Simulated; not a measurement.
Results of a calculation; reference values are marked as such.
Correlation energies from several functionals, in hartree. Species: Rb [Kr] 5s1; Sb [Kr] 4d10 5s2 5p3; Og [Rn] 5f14 6d10 7s2 7p6; No2+ [Rn] 5f14. Level of theory: non-relativistic Kohn-Sham, exchange-only B88, spin-polarised, spherical densities, point nucleus (a radial shooting solver on a logarithmic mesh with Libxc functionals). Every spin shell is full or empty, so the densities are truly spherical. Functionals are evaluated on that one density, not self-consistently.

functional,Rb,Sb,Og,No2+
PW92,-3.3432,-4.8313,-12.883,-10.911
VWN5,-3.3582,-4.8528,-12.931,-10.953
PZ,-3.3412,-4.8282,-12.905,-10.924
Wigner,-1.9267,-2.6476,-6.4039,-5.4569
PBE,-1.7969,-2.6997,-7.8549,-6.5810
PBEsol,-2.0533,-3.0559,-8.7200,-7.3201
LYP,-1.7818,-2.5527,-6.5793,-5.6076
P86,-2.0477,-3.0629,-8.7816,-7.3572
PW91,-1.9490,-2.9167,-8.3869,-7.0371
AM05,-3.0906,-4.5032,-12.233,-10.339
OP (B88),-1.7191,-2.4732,-6.4958,-5.5374
revTPSS,-1.8261,-2.7335,-7.9039,-6.6220
SCAN,-1.7971,-2.6985,-7.9052,-6.6426
B95,-2.1615,-3.2810,-9.8515,-8.2373

Timing: 4 timed runs behind this took 0.28 to 0.53 s of wall time each, on one thread (processor not recorded).
